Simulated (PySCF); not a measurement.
Species: Cu(CNMe)H, C2H4CuN (singlet state).
Bonds: Cu1–C2, C2–N3, N3–C4. Hydrogens: H8 on Cu1; H5, H6, H7 on C4.

Level of theory: PBE0-D3(BJ)/def2-SVP geometry optimisation, gas phase (PySCF 2.14.0).

List the bond lengths and angles at this level.

```
               bond  length (pm)
             Cu1–C2        185.8
             Cu1–H8        153.4
              C2–N3        116.6
              N3–C4        140.6
C4–H5, C4–H6, C4–H7        110.0
```

Bonds in one row agree within 1 pm and their mean is given. A selection of angles:
```
    angle  degrees
C2–Cu1–H8    179.9
Cu1–C2–N3    179.8
 C2–N3–C4    179.8
 N3–C4–H5    109.9
 H5–C4–H6    109.0
```

The 2 C–N bonds span 1.166 Å (C2–N3) to 1.406 Å (N3–C4), a spread of 0.240 Å. The 4 heavy atoms lie on one line within 0.05 Å.

Point group: C3v (tolerance 0.08 Å). Not checked by PBE0-D3(BJ)/def2-SVP frequencies.

Hardware: an Arm Neoverse V1 with one thread, shared host. Cost: 15 s wall. That covers the optimisation of the geometry.
